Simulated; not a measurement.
C2H8OSSi can be A, `[SiH3]OCCS`, or B, `CO[SiH2]SC`.

Calculated with an electronic-structure code (gas phase, PBE0-D4/def2-TZVP geometries, no zero-point term in ΔE). CCSD(T)/CBS is the MP2 limit (def2-TZVPP, def2-QZVPP) plus CCSD(T) − MP2 in def2-TZVPP, frozen cores. DFT in def2-TZVPP. B3LYP here is the variant with VWN-RPA as its local correlation; programs differ in this. Each species was taken in one conformer, which may not be the lowest.

**Question.** Which is lower in electronic energy at CCSD(T)/CBS, and by how much? (Estimate.)

**Answer.** The calculation gave: B, by 23.0 kcal/mol.

**Question.** Give E(B) − E(A) in kcal/mol with B3LYP, PBE-D4, HF/def2-TZVPP, B2PLYP, CCSD(T)/def2-SVP, PBE0-D4, BLYP-D4. (An estimate is asked.)

**Answer.** The calculation gave: B3LYP -22.7, PBE-D4 -24.4, HF/def2-TZVPP -21.1, B2PLYP -22.9, CCSD(T)/def2-SVP -18.1, PBE0-D4 -24.1, BLYP-D4 -23.9. None reverses the order clearly.

**Question.** Does the order hold for the free energy at 298.15 K (harmonic terms from PBE0-D4)? (An estimate is asked.)

**Answer.** The calculation gave: Yes: G(B) − G(A) = -20.9 kcal/mol, for one conformer each. Modes under 60 cm⁻¹, often nearly free rotors, make the harmonic entropy too high.

Largest T1 diagnostic: 0.011.

Leaving LDA and LC-ωPBE aside and taking each functional with its dispersion term where it has one, the values, not all of them listed here, spread over 2.1 kcal/mol, from r2SCAN-D4 to CAM-B3LYP-D4. LDA lies +1.5 kcal/mol from PBE without D4. At CCSD(T), def2-SVP lies +4.8 kcal/mol from the extrapolated value and def2-TZVPP +1.0 kcal/mol.

Wall-clock times of runs on species here (13 atoms): BLYP-D4/def2-TZVPP single point (2 runs), 3 to 9.5 s each on 2 to 4 threads, plus one NVIDIA H100 GPU for one of the runs; PBE0-D4/def2-TZVP vibrational analysis (2 runs), 2.5 to 4.7 min each on 2 to 4 threads, plus one NVIDIA H100 GPU for one of the runs. The processor was AMD EPYC 7R13 (where recorded). Some hosts and some GPUs were shared with other jobs. The program was a development build.
